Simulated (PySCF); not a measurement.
**Mayer bond orders and bond lengths**

Species: C5H9ClOSi.
Numbering: `[CH:1]#[C:2][Si@@H:3]([Cl:4])[C@@H:5]([CH3:6])[O:7][CH3:8]` (hydrogens: H9 on C1; H10 on Si3; H11 on C5; H12, H13, H14 on C6; H15, H16, H17 on C8)

Geometry (GFN2-xTB, Å), atoms numbered from 1 in this order:
```xyz
17
C5H9ClOSi angstrom
C      3.587    0.030    0.092
C      2.544   -0.478    0.406
Si     0.938   -1.251    0.913
Cl     1.002   -1.485    2.929
C     -0.513   -0.067    0.470
C     -0.074    1.367    0.174
O     -1.117   -0.705   -0.651
C     -2.374   -0.200   -1.020
H      4.502    0.471   -0.185
H      0.756   -2.542    0.263
H     -1.249   -0.038    1.293
H     -0.930    2.019    0.006
H      0.560    1.384   -0.709
H      0.491    1.757    1.017
H     -2.300    0.793   -1.477
H     -2.782   -0.897   -1.751
H     -3.047   -0.144   -0.155
```

Bond orders from the PBE0/pcSseg-1 density (PySCF). Isolated species at its GFN2-xTB geometry (one conformer only). GFN2-xTB frequencies show an imaginary mode (20i cm⁻¹), so this geometry is no minimum at that level.

(1) Where do the orders between heavy atoms depart from those drawn in the SMILES?

(2) Give the Mayer order of every bond, beside its length.

## Answers

(1) The largest departure is 0.451, at C1–C2 (drawn triple, 2.549). Drawn single, order below 0.88: Si3–C5 (0.839) and C5–O7 (0.870). Drawn double or triple, more than 0.30 short of the drawn order: C1–C2 (2.549).

(2) 
| bond | drawn as | length (Å) | Mayer order |
| --- | --- | --- | --- |
| C1–C2 | triple | 1.202 | 2.549 |
| C2–Si3 | single | 1.852 | 0.928 |
| Si3–Cl4 | single | 2.030 | 0.978 |
| Si3–C5 | single | 1.925 | 0.839 |
| C5–C6 | single | 1.529 | 1.038 |
| C5–O7 | single | 1.424 | 0.870 |
| O7–C8 | single | 1.404 | 0.927 |
| C1–H9 | single | 1.052 | 1.087 |
| Si3–H10 | single | 1.457 | 0.940 |
| C5–H11 | single | 1.104 | 0.925 |
| C6–H12 | single | 1.089 | 0.957 |
| C6–H13 | single | 1.088 | 0.955 |
| C6–H14 | single | 1.087 | 0.954 |
| C8–H15 | single | 1.095 | 0.959 |
| C8–H16 | single | 1.089 | 0.974 |
| C8–H17 | single | 1.097 | 0.957 |

Bonds between the same two heavy elements. C–C: lowest C5–C6 (1.038, 1.529 Å), highest C1–C2 (2.549, 1.202 Å). C–Si: lowest Si3–C5 (0.839, 1.925 Å), highest C2–Si3 (0.928, 1.852 Å). C–O: lowest C5–O7 (0.870, 1.424 Å), highest O7–C8 (0.927, 1.404 Å).

Problem. Sum the orders of all bonds at each heavy atom with more than one neighbour and set the sums beside the valence in the SMILES.

Solution. C1 3.636 (drawn 4), C2 3.477 (drawn 4), Si3 3.685 (drawn 4), C5 3.672 (drawn 4), C6 3.904 (drawn 4), O7 1.797 (drawn 2), C8 3.817 (drawn 4). Orders between atoms that aren't bonded are not in these sums.

Mayer orders depend on the basis set.

These values come from a run that also computed NMR shieldings. On one thread, Arm Neoverse V2 (aarch64), shared host with 96 logical CPUs at a one-minute load of 44, this took 33 s and 0.86 GiB of memory at its peak.
